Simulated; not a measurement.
# Relative stability

The two ends of one reaction step of C₂H₇Cl₂NSi, closed shell (PBE0-D4/def2-TZVP).

A:

Si1  (-0.619, -1.897, -0.475)
Cl2  (1.179, -1.783, -1.631)
Cl3  (-2.065, -1.202, -1.898)
H4  (-1.297, 0.170, 0.653)
N5  (-0.368, -0.007, 0.276)
C6  (0.586, -0.080, 1.392)
C7  (-0.039, 1.085, -0.652)
H8  (1.572, -0.308, 0.988)
H9  (0.625, 0.867, 1.935)
H10  (0.290, -0.884, 2.068)
H11  (-0.782, 1.111, -1.447)
H12  (0.938, 0.887, -1.088)
H13  (-0.020, 2.041, -0.121)
(Å)

B:

Si1  (-0.792, -1.311, -0.412)
Cl2  (0.466, -2.491, -1.538)
Cl3  (-2.404, -0.911, -1.604)
H4  (-1.199, -2.106, 0.759)
N5  (-0.097, 0.137, 0.114)
C6  (0.637, 0.182, 1.359)
C7  (0.174, 1.249, -0.768)
H8  (1.723, 0.162, 1.198)
H9  (0.393, 1.097, 1.910)
H10  (0.373, -0.669, 1.991)
H11  (-0.436, 1.182, -1.670)
H12  (1.229, 1.284, -1.069)
H13  (-0.067, 2.195, -0.269)
(Å)

Basis: def2-TZVPP; cores frozen in the correlated methods. B3LYP uses VWN-RPA correlation.

Problem. Which structure is lower at CCSD(T), and by how much? (To be estimated.)

Solution. The calculation gives: B, by 23.08 kcal/mol (electronic energy, against the other). By their contacts, A is C₂H₇Cl₂NSi ([CH3][NH]([CH3])[Si]([Cl])[Cl]) and B is C₂H₇Cl₂NSi (CN(C)[SiH](Cl)Cl).

All methods give the same order:

```json
{"method": "SPW92", "E(B) − E(A) (kcal/mol)": "-18.86"}
{"method": "PBE-D4", "E(B) − E(A) (kcal/mol)": "-18.96"}
{"method": "BLYP-D4", "E(B) − E(A) (kcal/mol)": "-18.41"}
{"method": "r2SCAN-D4", "E(B) − E(A) (kcal/mol)": "-24.36"}
{"method": "B97M-V", "E(B) − E(A) (kcal/mol)": "-23.51"}
{"method": "PBE0-D4", "E(B) − E(A) (kcal/mol)": "-22.25"}
{"method": "B3LYP-D4", "E(B) − E(A) (kcal/mol)": "-21.50"}
{"method": "r2SCAN0-D4", "E(B) − E(A) (kcal/mol)": "-25.46"}
{"method": "BHLYP-D4", "E(B) − E(A) (kcal/mol)": "-25.07"}
{"method": "CAM-B3LYP-D4", "E(B) − E(A) (kcal/mol)": "-24.11"}
{"method": "wB97X-V", "E(B) − E(A) (kcal/mol)": "-25.04"}
{"method": "wB97M-V", "E(B) − E(A) (kcal/mol)": "-21.27"}
{"method": "B2PLYP", "E(B) − E(A) (kcal/mol)": "-24.03"}
{"method": "PBE-QIDH", "E(B) − E(A) (kcal/mol)": "-25.59"}
{"method": "RPA on PBE", "E(B) − E(A) (kcal/mol)": "-21.55"}
{"method": "HF", "E(B) − E(A) (kcal/mol)": "-30.53"}
{"method": "MP2", "E(B) − E(A) (kcal/mol)": "-25.23"}
{"method": "CCSD", "E(B) − E(A) (kcal/mol)": "-24.27"}
{"method": "CCSD(T)", "E(B) − E(A) (kcal/mol)": "-23.08"}
```

The T1 diagnostic stays at or below 0.011.

Labels in which every atom is bracketed show which atoms are joined, not bond orders.

For scale, one of the runs: CCSD(T)/def2-TZVPP, 317 basis functions, launched by `dft run in.yaml --threads 2 --pin off --events-out ev --progress --plain --max-ram 20480MiB --backend cuda --devices 0, --max-vram 18GiB`. The run took 6 s on 2 CPU threads of an AMD EPYC 7R13 and a share of one NVIDIA H100 (shared host), with 0.84 GiB of host memory at its peak.
